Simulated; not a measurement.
Results of a calculation; reference values are marked as such.
Species: the francium ion Fr3+. Configuration: [Hg] 6p4 (the NIST ground configuration). Level of theory: Dirac Kohn-Sham, relativistic LDA (MacDonald-Vosko exchange, VWN5 correlation), spin-unpolarised, spherical densities, finite nucleus; open shells fill j = l - 1/2 first; Fermi nuclear charge, rms radius 5.6951 fm (a radial shooting solver on a logarithmic mesh with Libxc functionals).

Normalised radial functions P(r) = r R(r) (large component), r in bohr:

r,5p3/2,5d3/2,6p3/2
0.0006732,0.0011,0.0000,0.0004
0.0009051,0.0019,0.0000,0.0007
0.001217,0.0033,0.0001,0.0013
0.001636,0.0057,0.0001,0.0022
0.0022,0.0097,0.0003,0.0038
0.002957,0.0164,0.0005,0.0064
0.004008,0.0279,0.0011,0.0109
0.005388,0.0460,0.0022,0.0180
0.007245,0.0741,0.0044,0.0289
0.00974,0.1160,0.0089,0.0453
0.0131,0.1739,0.0179,0.0679
0.01775,0.2479,0.0361,0.0968
0.02386,0.3204,0.0691,0.1250
0.03208,0.3609,0.1255,0.1406
0.04313,0.3175,0.2117,0.1234
0.05799,0.1391,0.3206,0.0534
0.07796,-0.1650,0.4127,-0.0655
0.1057,-0.4550,0.4019,-0.1777
0.1421,-0.4435,0.1932,-0.1701
0.191,0.0064,-0.2032,0.0092
0.2568,0.5903,-0.5633,0.2335
0.3452,0.6553,-0.5369,0.2375
0.4642,-0.0624,0.0032,-0.0692
0.6291,-0.9932,0.7508,-0.3950
0.8458,-1.2723,1.1361,-0.3112
1.137,-0.8739,0.9870,0.1809
1.529,-0.3566,0.5649,0.6745
2.055,-0.0835,0.2129,0.8016
2.763,-0.0100,0.0491,0.5618
3.745,-0.0005,0.0056,0.2305
5.035,0.0000,0.0003,0.0528
6.77,0.0000,0.0000,0.0057

5p3/2: eigenvalue -160.95 eV, 3 radial nodes at r = 0.0671, 0.190, 0.455 bohr, <r> = 0.872 bohr, 90 % of the charge inside 1.25 bohr. 5d3/2: eigenvalue -87.699 eV, 2 radial nodes at r = 0.166, 0.464 bohr, <r> = 1.01 bohr, 90 % of the charge inside 1.49 bohr. 6p3/2: eigenvalue -35.277 eV, 4 radial nodes at r = 0.0669, 0.189, 0.440, 1.03 bohr, <r> = 2.14 bohr, 90 % of the charge inside 3.06 bohr.

The calculation behind this took 0.18 s on one thread (processor not recorded).
